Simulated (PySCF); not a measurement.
C$_{7}$H$_{15}$, charge +1, singlet, geometry from GFN2-xTB (a state made from the parent by changing its charge), with bond 8-1 at 3.0 times its length; PySCF with HF/STO-3G.

Here is a job for PySCF.
```python
from pyscf import gto, scf

mol = gto.Mole()
mol.atom = '''
    C     3.277904   -0.658784   -0.147975
    C     2.417740    0.446063    0.191996
    C     1.256030    0.348610    1.008346
    C     0.270624    0.089152   -0.209985
    C    -1.160491    0.165201    0.332533
    C    -2.145597   -0.154466   -0.795152
    C    -3.571575   -0.092304   -0.258768
    H     2.272438   -3.531921    1.026689
    H     4.260830   -0.427247    0.288466
    H     3.485902   -0.713984   -1.219843
    H     2.641777    1.406227   -0.263368
    H     1.219701   -0.505826    1.679462
    H     0.953194    1.268175    1.502373
    H     0.388692    0.839474   -0.992595
    H     0.456643   -0.898661   -0.629017
    H    -1.365154    1.163267    0.720078
    H    -1.288288   -0.551536    1.144235
    H    -2.027510    0.564413   -1.606884
    H    -1.947585   -1.151305   -1.191238
    H    -3.801766    0.899337    0.121351
    H    -4.267031   -0.321962   -1.061972
    H    -3.719960   -0.814711    0.539412
'''
mol.basis = 'sto-3g'
mol.charge = 1
mol.spin = 0
mol.verbose = 4
mol.build()

mf = scf.RHF(mol)
mf.kernel()
mo_i, mo_e, stable_i, stable_e = mf.stability(internal=True, external=True, return_status=True, nroots=6, tol=1e-6)
print('internally stable:', stable_i, ' externally stable:', stable_e)
if not stable_e:
    umf = mf.to_uhf() if not hasattr(mf, 'xc') else mf.to_uks()
    umf.scf_summary = {}
    umf.kernel(umf.make_rdm1(mo_e, umf.mo_occ))
mf.analyze()
```

Output, abridged:

```
PySCF version 2.14.0

[INPUT] verbose = 4
[INPUT] num. atoms = 22
[INPUT] num. electrons = 56
[INPUT] charge = 1
[INPUT] spin (= nelec alpha-beta = 2S) = 0
[INPUT] symmetry False subgroup None
[INPUT] Mole.unit = angstrom
[INPUT] Symbol           X                Y                Z      unit          X                Y                Z       unit  Magmom
[...]
nuclear repulsion = 302.537953966542
number of shells = 36
number of NR pGTOs = 150
number of NR cGTOs = 50
basis = sto-3g
ecp = {}

******** <class 'pyscf.scf.hf.RHF'> ********
method = RHF
initial guess = minao
damping factor = 0
level_shift factor = 0
DIIS = <class 'pyscf.scf.diis.CDIIS'>
diis_start_cycle = 1
diis_space = 8
diis_damp = 0
SCF conv_tol = 1e-09
SCF conv_tol_grad = None
SCF max_cycles = 50
direct_scf = True
direct_scf_tol = 1e-13
Set gradient conv threshold to 3.16228e-05
Initial guess from minao.
init E= -271.400920301469
cycle= 1 E= -269.602005585979  delta_E=  1.8  |g|= 0.633  |ddm|= 5.31
cycle= 2 E= -269.659956406835  delta_E= -0.058  |g|= 0.648  |ddm|= 2.64
cycle= 3 E= -269.912087124098  delta_E= -0.252  |g|= 0.129  |ddm|= 1.29
cycle= 4 E= -269.922668688483  delta_E= -0.0106  |g|= 0.0317  |ddm|= 0.33
cycle= 5 E= -269.923115509253  delta_E= -0.000447  |g|= 0.0207  |ddm|= 0.0643
cycle= 6 E= -269.923343826642  delta_E= -0.000228  |g|= 0.00621  |ddm|= 0.0321
cycle= 7 E= -269.923376177066  delta_E= -3.24e-05  |g|= 0.00238  |ddm|= 0.0205
cycle= 8 E= -269.92338190534  delta_E= -5.73e-06  |g|= 0.00158  |ddm|= 0.0112
cycle= 9 E= -269.923384239751  delta_E= -2.33e-06  |g|= 0.000449  |ddm|= 0.00474
cycle= 10 E= -269.92338497479  delta_E= -7.35e-07  |g|= 0.000144  |ddm|= 0.00504
cycle= 11 E= -269.923385025729  delta_E= -5.09e-08  |g|= 4.54e-05  |ddm|= 0.00127
cycle= 12 E= -269.923385028769  delta_E= -3.04e-09  |g|= 1.64e-05  |ddm|= 0.000252
cycle= 13 E= -269.923385029154  delta_E= -3.85e-10  |g|= 4.51e-06  |ddm|= 7.57e-05
Extra cycle  E= -269.923385029173  delta_E= -1.89e-11  |g|= 2.5e-06  |ddm|= 8.87e-06
converged SCF energy = -269.923385029173
rhf_internal: lowest eigs of H = [0.35834342 0.93353252 1.04623611 1.11677053 1.13010944 1.15767948]
<class 'pyscf.scf.hf.RHF'> wavefunction is stable in the internal stability analysis
rhf_real2complex: lowest eigs of H = [0.0231167  0.07420917 0.22087214 0.24688274 0.27133323 0.27876095]
<class 'pyscf.scf.hf.RHF'> wavefunction is stable in the real -> complex stability analysis
[...]
<class 'pyscf.scf.hf.RHF'> wavefunction has an RHF/RKS -> UHF/UKS instability
internally stable: True  externally stable: False
[...]
init E= -269.897370582166
cycle= 1 E= -270.136663781649  delta_E= -0.239  |g|= 0.141  |ddm|= 0.831
cycle= 2 E= -270.157073717832  delta_E= -0.0204  |g|= 0.0301  |ddm|= 0.245
cycle= 3 E= -270.158368684707  delta_E= -0.00129  |g|= 0.0116  |ddm|= 0.0599
cycle= 4 E= -270.158643472021  delta_E= -0.000275  |g|= 0.00528  |ddm|= 0.0318
cycle= 5 E= -270.158714835268  delta_E= -7.14e-05  |g|= 0.00244  |ddm|= 0.0183
cycle= 6 E= -270.158732550229  delta_E= -1.77e-05  |g|= 0.000872  |ddm|= 0.0115
cycle= 7 E= -270.158734845984  delta_E= -2.3e-06  |g|= 0.000424  |ddm|= 0.00328
cycle= 8 E= -270.158735530172  delta_E= -6.84e-07  |g|= 0.000193  |ddm|= 0.0019
cycle= 9 E= -270.15873570577  delta_E= -1.76e-07  |g|= 8.28e-05  |ddm|= 0.00108
cycle= 10 E= -270.158735737273  delta_E= -3.15e-08  |g|= 3.49e-05  |ddm|= 0.000467
cycle= 11 E= -270.158735742515  delta_E= -5.24e-09  |g|= 1.09e-05  |ddm|= 0.000212
cycle= 12 E= -270.158735742874  delta_E= -3.59e-10  |g|= 4.76e-06  |ddm|= 4.54e-05
Extra cycle  E= -270.158735742916  delta_E= -4.23e-11  |g|= 2.99e-06  |ddm|= 8.74e-06
converged SCF energy = -270.158735742916  <S^2> = 1.0060947  2S+1 = 2.2415127
**** SCF Summaries ****
Total Energy =                        -269.923385029172891
Nuclear Repulsion Energy =             302.537953966541750
One-electron Energy =                 -954.281534854814254
Two-electron Energy =                  381.820195859099556
Two-electron Coulomb Energy =          422.972833672708475
DFT Exchange-Correlation Energy =      -41.152637813608919
**** MO energy ****
[...]
 ** Mulliken pop on meta-lowdin orthogonal AOs  **
 ** Mulliken pop  **
 ** Mulliken atomic charges  **
charge of    0C =     -0.13589
charge of    1C =      0.30559
charge of    2C =     -0.06844
charge of    3C =     -0.02131
charge of    4C =     -0.03261
charge of    5C =     -0.03887
charge of    6C =     -0.10009
charge of    7H =      0.25224
charge of    8H =      0.10044
charge of    9H =      0.07584
charge of   10H =      0.11212
charge of   11H =      0.08289
charge of   12H =      0.08987
charge of   13H =      0.05433
charge of   14H =      0.05295
charge of   15H =      0.04296
charge of   16H =      0.03988
charge of   17H =      0.03421
charge of   18H =      0.03196
charge of   19H =      0.03891
charge of   20H =      0.04548
charge of   21H =      0.03755

WARN: System has nonzero charge 1; the dipole moment is origin-dependent.
Location of origin: [0. 0. 0.]

Dipole moment(X, Y, Z, Debye):  8.70189, -2.17855,  1.61486
```
